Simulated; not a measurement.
The geometry has C4v symmetry (within 0.05 Å) and had no frequency check at the DFT level, so a distortion to lower symmetry isn't ruled out.

Species: chloroaluminium phthalocyanine (charge 0, multiplicity 1).

Calculation: PBE-D3(BJ)/def2-SVP run with an electronic-structure code. No frequencies were computed at this level.

Input:
```yaml
crystal:
  periodic: [false, false, false]
  atoms:
    - { symbol: Al, position_ang: [-0.000114, -0.00001, 0.513943] }
    - { symbol: N, position_ang: [1.914399, -0.000433, 0.003613] }
    - { symbol: N, position_ang: [2.357337, 2.356301, -0.025744] }
    - { symbol: C, position_ang: [2.721421, 1.100453, -0.015012] }
    - { symbol: C, position_ang: [2.720976, -1.10165, -0.015394] }
    - { symbol: C, position_ang: [4.110264, 0.701021, -0.043963] }
    - { symbol: C, position_ang: [4.109976, -0.702777, -0.044263] }
    - { symbol: C, position_ang: [5.297001, 1.417241, -0.064024] }
    - { symbol: C, position_ang: [5.296452, -1.419426, -0.064632] }
    - { symbol: C, position_ang: [6.477655, 0.696066, -0.08265] }
    - { symbol: C, position_ang: [6.477379, -0.698692, -0.082962] }
    - { symbol: H, position_ang: [5.286657, 2.495339, -0.062448] }
    - { symbol: H, position_ang: [5.285724, -2.497523, -0.063502] }
    - { symbol: H, position_ang: [7.422022, 1.220106, -0.095998] }
    - { symbol: H, position_ang: [7.421543, -1.223093, -0.096527] }
    - { symbol: N, position_ang: [0.000416, 1.914364, 0.002973] }
    - { symbol: N, position_ang: [-2.356296, 2.357283, -0.027819] }
    - { symbol: C, position_ang: [-1.100454, 2.72138, -0.016694] }
    - { symbol: C, position_ang: [1.101647, 2.720934, -0.01559] }
    - { symbol: C, position_ang: [-0.701008, 4.110208, -0.045988] }
    - { symbol: C, position_ang: [0.702789, 4.109924, -0.045209] }
    - { symbol: C, position_ang: [-1.417197, 5.296948, -0.067055] }
    - { symbol: C, position_ang: [1.419472, 5.296382, -0.065408] }
    - { symbol: C, position_ang: [-0.695995, 6.477587, -0.085551] }
    - { symbol: C, position_ang: [0.698762, 6.477312, -0.084712] }
    - { symbol: H, position_ang: [-2.495298, 5.286604, -0.066346] }
    - { symbol: H, position_ang: [2.497565, 5.285647, -0.063407] }
    - { symbol: H, position_ang: [-1.220027, 7.421949, -0.099625] }
    - { symbol: H, position_ang: [1.223183, 7.421464, -0.098129] }
    - { symbol: N, position_ang: [-1.914386, 0.000368, 0.002601] }
    - { symbol: N, position_ang: [-2.357307, -2.35635, -0.026839] }
    - { symbol: C, position_ang: [-2.721423, -1.100511, -0.016412] }
    - { symbol: C, position_ang: [-2.72092, 1.101594, -0.016925] }
    - { symbol: C, position_ang: [-4.110242, -0.701052, -0.046189] }
    - { symbol: C, position_ang: [-4.109915, 0.702748, -0.046529] }
    - { symbol: C, position_ang: [-5.29701, -1.417201, -0.066906] }
    - { symbol: C, position_ang: [-5.296334, 1.419468, -0.067543] }
    - { symbol: C, position_ang: [-6.47762, -0.695963, -0.086208] }
    - { symbol: C, position_ang: [-6.47729, 0.698794, -0.086511] }
    - { symbol: H, position_ang: [-5.286753, -2.4953, -0.065318] }
    - { symbol: H, position_ang: [-5.285528, 2.497561, -0.066429] }
    - { symbol: H, position_ang: [-7.421994, -1.219971, -0.100029] }
    - { symbol: H, position_ang: [-7.42142, 1.22324, -0.100531] }
    - { symbol: N, position_ang: [-0.000388, -1.914407, 0.003179] }
    - { symbol: N, position_ang: [2.356336, -2.357334, -0.026396] }
    - { symbol: C, position_ang: [1.100498, -2.72144, -0.01589] }
    - { symbol: C, position_ang: [-1.101612, -2.720962, -0.015951] }
    - { symbol: C, position_ang: [0.701038, -4.110263, -0.04539] }
    - { symbol: C, position_ang: [-0.702758, -4.109955, -0.045327] }
    - { symbol: C, position_ang: [1.417212, -5.297021, -0.066193] }
    - { symbol: C, position_ang: [-1.419458, -5.296396, -0.065961] }
    - { symbol: C, position_ang: [0.695994, -6.477643, -0.085172] }
    - { symbol: C, position_ang: [-0.698767, -6.477334, -0.085019] }
    - { symbol: H, position_ang: [2.495311, -5.286723, -0.064906] }
    - { symbol: H, position_ang: [-2.497553, -5.28561, -0.064542] }
    - { symbol: H, position_ang: [1.219996, -7.422021, -0.099051] }
    - { symbol: H, position_ang: [-1.2232, -7.421477, -0.098817] }
    - { symbol: Cl, position_ang: [-0.000662, 0.000152, 2.583228] }
basis:
  gaussian: { orbitals: def2-svp }
hamiltonian:
  xc: pbe
  dispersion: d3bj
relax:
  max_steps: 150
  f_tol: 0.02
scf:
  lower_state_search: light
```

Output:

```
Functional definition: PBE
7748 factors; their error is unknown
mean field evaluation 1: about -64343.7533 eV, gradient 1.3e2 eV
mean field evaluation 2: about -64309.3437 eV, gradient 1.8e2 eV
mean field evaluation 4: about -64388.6971 eV, gradient 2.7e1 eV
mean field evaluation 8: about -64390.6698 eV, gradient 2.0e-1 eV
mean field evaluation 16: about -64390.0995 eV, gradient 9.3e-3 eV
mean field -64390.09949955 eV, -2366.2925114313 hartree, gradient 2.0e-5 eV, S^2 0.000000; 0 other end points of the search recorded, 0 dependent functions left out
reference -64390.09958252 eV, -2366.2925144805 hartree; 147, 147 occupied and 529, 529 virtual orbitals, 7748 factors
relax step   1: F+E_penalty+E_count = -64392.85245159 eV  Δ(F+E_penalty+E_count) = +0.000e0 eV  max|allowed force component| = 1.701e0 eV/Å  Δτ_max = 0.0000 Å  (42 SCF iters, accepted)
these checks for a lower state are left out or cut short: starts, cluster_reference, orbital_swaps, neighbouring_geometries, increment
7748 factors; their error is unknown
mean field evaluation 32: about -64390.7072 eV, gradient 5.7e-3 eV
mean field -64390.70722003 eV, -2366.3148447471 hartree, gradient 2.7e-5 eV, S^2 0.000000; 0 other end points of the search recorded, 0 dependent functions left out
reference -64390.70730441 eV, -2366.3148478480 hartree; 147, 147 occupied and 529, 529 virtual orbitals, 7748 factors
relax step   2: F+E_penalty+E_count = -64393.45111028 eV  Δ(F+E_penalty+E_count) = -5.987e-1 eV  max|allowed force component| = 3.783e-1 eV/Å  Δτ_max = 0.0764 Å  (38 SCF iters, accepted)
these checks for a lower state are left out or cut short: starts, cluster_reference, orbital_swaps, neighbouring_geometries, increment
7748 factors; their error is unknown
mean field -64390.75765388 eV, -2366.3166981571 hartree, gradient 2.4e-5 eV, S^2 0.000000; 0 other end points of the search recorded, 0 dependent functions left out
reference -64390.75773874 eV, -2366.3167012757 hartree; 147, 147 occupied and 529, 529 virtual orbitals, 7748 factors
relax step   3: F+E_penalty+E_count = -64393.49878536 eV  Δ(F+E_penalty+E_count) = -4.768e-2 eV  max|allowed force component| = 6.881e-2 eV/Å  Δτ_max = 0.0337 Å  (38 SCF iters, accepted)
these checks for a lower state are left out or cut short: starts, cluster_reference, orbital_swaps, neighbouring_geometries, increment
7748 factors; their error is unknown
mean field -64390.75932842 eV, -2366.3167596953 hartree, gradient 2.3e-5 eV, S^2 0.000000; 0 other end points of the search recorded, 0 dependent functions left out
reference -64390.75941324 eV, -2366.3167628123 hartree; 147, 147 occupied and 529, 529 virtual orbitals, 7748 factors
relax step   4: F+E_penalty+E_count = -64393.49966347 eV  Δ(F+E_penalty+E_count) = -8.781e-4 eV  max|allowed force component| = 1.267e-2 eV/Å  Δτ_max = 0.0170 Å  (38 SCF iters, accepted)
7748 factors; their error is unknown
mean field evaluation 64: about -64391.3424 eV, gradient 2.3e-1 eV
mean field -64390.75932842 eV, -2366.3167596953 hartree, gradient 2.2e-5 eV, S^2 0.000000; 1 other end points of the search recorded, 0 dependent functions left out
reference -64390.75941324 eV, -2366.3167628123 hartree; 147, 147 occupied and 529, 529 virtual orbitals, 7748 factors
Total energy: -64393.49974829 eV, -2366.4174682678 hartree
Atom 0 at    -0.000127     0.000001     0.500880 Å, force    -0.000047     0.000072    -0.002265 eV/Å
Atom 1 at     1.946370    -0.000417     0.049119 Å, force    -0.012619    -0.000000    -0.007837 eV/Å
Atom 2 at     2.392740     2.391717     0.007298 Å, force    -0.001806    -0.001814    -0.001151 eV/Å
Atom 3 at     2.766044     1.119631     0.012570 Å, force     0.009653     0.000517     0.012462 eV/Å
Atom 4 at     2.765564    -1.120807     0.012282 Å, force     0.009566    -0.000480     0.012550 eV/Å
Atom 5 at     4.164549     0.706338    -0.034191 Å, force    -0.004990    -0.006798    -0.005310 eV/Å
Atom 6 at     4.164246    -0.708101    -0.034406 Å, force    -0.004946     0.006826    -0.005380 eV/Å
Atom 7 at     5.362911     1.434456    -0.074682 Å, force     0.005501     0.000007     0.008747 eV/Å
Atom 8 at     5.362301    -1.436712    -0.075130 Å, force     0.005508    -0.000033     0.008809 eV/Å
Atom 9 at     6.561208     0.706676    -0.108544 Å, force    -0.003833     0.004584    -0.006164 eV/Å
Atom 10 at     6.560906    -0.709429    -0.108754 Å, force    -0.003835    -0.004589    -0.006521 eV/Å
Atom 11 at     5.347821     2.533991    -0.072593 Å, force    -0.001083    -0.003973    -0.004357 eV/Å
Atom 12 at     5.346752    -2.536242    -0.073407 Å, force    -0.001103     0.003976    -0.004292 eV/Å
Atom 13 at     7.522194     1.242653    -0.134869 Å, force    -0.003283    -0.002625     0.000123 eV/Å
Atom 14 at     7.521663    -1.245808    -0.135286 Å, force    -0.003280     0.002629     0.000219 eV/Å
Atom 15 at     0.000406     1.946368     0.048516 Å, force     0.000063    -0.012668    -0.007764 eV/Å
Atom 16 at    -2.391709     2.392716     0.005443 Å, force     0.001851    -0.001838    -0.001095 eV/Å
Atom 17 at    -1.119625     2.766021     0.011080 Å, force    -0.000552     0.009666     0.012436 eV/Å
Atom 18 at     1.120812     2.765559     0.012020 Å, force     0.000462     0.009604     0.012462 eV/Å
Atom 19 at    -0.706317     4.164511    -0.036020 Å, force     0.006815    -0.004988    -0.005295 eV/Å
Atom 20 at     0.708121     4.164222    -0.035374 Å, force    -0.006805    -0.004973    -0.005400 eV/Å
Atom 21 at    -1.434419     5.362852    -0.077414 Å, force    -0.000026     0.005510     0.009079 eV/Å
Atom 22 at     1.436748     5.362266    -0.076090 Å, force     0.000016     0.005527     0.008881 eV/Å
Atom 23 at    -0.706628     6.561143    -0.111242 Å, force    -0.004601    -0.003841    -0.006613 eV/Å
Atom 24 at     0.709477     6.560854    -0.110590 Å, force     0.004604    -0.003839    -0.006476 eV/Å
Atom 25 at    -2.533955     5.347754    -0.075985 Å, force     0.003981    -0.001085    -0.004398 eV/Å
Atom 26 at     2.536277     5.346726    -0.073671 Å, force    -0.003970    -0.001107    -0.004359 eV/Å
Atom 27 at    -1.242598     7.522113    -0.138316 Å, force     0.002631    -0.003281     0.000284 eV/Å
Atom 28 at     1.245864     7.521605    -0.137154 Å, force    -0.002636    -0.003283     0.000247 eV/Å
Atom 29 at    -1.946390     0.000401     0.048080 Å, force     0.012669    -0.000038    -0.007805 eV/Å
Atom 30 at    -2.392739    -2.391730     0.006117 Å, force     0.001802     0.001801    -0.001144 eV/Å
Atom 31 at    -2.766049    -1.119647     0.011134 Å, force    -0.009594    -0.000465     0.012468 eV/Å
Atom 32 at    -2.765558     1.120791     0.010751 Å, force    -0.009692     0.000535     0.012476 eV/Å
Atom 33 at    -4.164528    -0.706350    -0.036409 Å, force     0.004975     0.006816    -0.005377 eV/Å
Atom 34 at    -4.164216     0.708088    -0.036690 Å, force     0.005004    -0.006809    -0.005349 eV/Å
Atom 35 at    -5.362876    -1.434456    -0.077536 Å, force    -0.005537    -0.000022     0.008989 eV/Å
Atom 36 at    -5.362238     1.436712    -0.078115 Å, force    -0.005530     0.000021     0.009059 eV/Å
Atom 37 at    -6.561147    -0.706664    -0.112057 Å, force     0.003842    -0.004615    -0.006544 eV/Å
Atom 38 at    -6.560833     0.709441    -0.112341 Å, force     0.003848     0.004602    -0.006682 eV/Å
Atom 39 at    -5.347808    -2.533991    -0.075389 Å, force     0.001117     0.003973    -0.004399 eV/Å
Atom 40 at    -5.346672     2.536241    -0.076414 Å, force     0.001088    -0.003978    -0.004384 eV/Å
Atom 41 at    -7.522122    -1.242636    -0.138946 Å, force     0.003282     0.002639     0.000282 eV/Å
Atom 42 at    -7.521570     1.245827    -0.139465 Å, force     0.003283    -0.002634     0.000324 eV/Å
Atom 43 at    -0.000425    -1.946380     0.048627 Å, force     0.000008     0.012606    -0.007822 eV/Å
Atom 44 at     2.391713    -2.392730     0.006821 Å, force    -0.001754     0.001766    -0.001126 eV/Å
Atom 45 at     1.119628    -2.766037     0.011789 Å, force     0.000453    -0.009579     0.012535 eV/Å
Atom 46 at    -1.120811    -2.765570     0.011541 Å, force    -0.000521    -0.009646     0.012385 eV/Å
Atom 47 at     0.706340    -4.164526    -0.035512 Å, force    -0.006802     0.004973    -0.005411 eV/Å
Atom 48 at    -0.708098    -4.164232    -0.035630 Å, force     0.006807     0.004969    -0.005336 eV/Å
Atom 49 at     1.434457    -5.362871    -0.076534 Å, force     0.000025    -0.005513     0.009067 eV/Å
Atom 50 at    -1.436710    -5.362272    -0.076759 Å, force    -0.000021    -0.005494     0.009035 eV/Å
Atom 51 at     0.706678    -6.561158    -0.110756 Å, force     0.004586     0.003833    -0.006962 eV/Å
Atom 52 at    -0.709427    -6.560862    -0.110889 Å, force    -0.004579     0.003826    -0.006250 eV/Å
Atom 53 at     2.533993    -5.347782    -0.074553 Å, force    -0.003975     0.001096    -0.004329 eV/Å
Atom 54 at    -2.536240    -5.346721    -0.074894 Å, force     0.003977     0.001089    -0.004466 eV/Å
Atom 55 at     1.242657    -7.522129    -0.137607 Å, force    -0.002628     0.003286     0.000410 eV/Å
Atom 56 at    -1.245803    -7.521612    -0.137738 Å, force     0.002630     0.003283     0.000194 eV/Å
Atom 57 at    -0.000705     0.000098     2.663786 Å, force     0.000002    -0.000024    -0.005459 eV/Å
Dipole moment:     0.000162    -0.000015    -0.615177 e Å
```

Cost: around 15 core-minutes (rough).
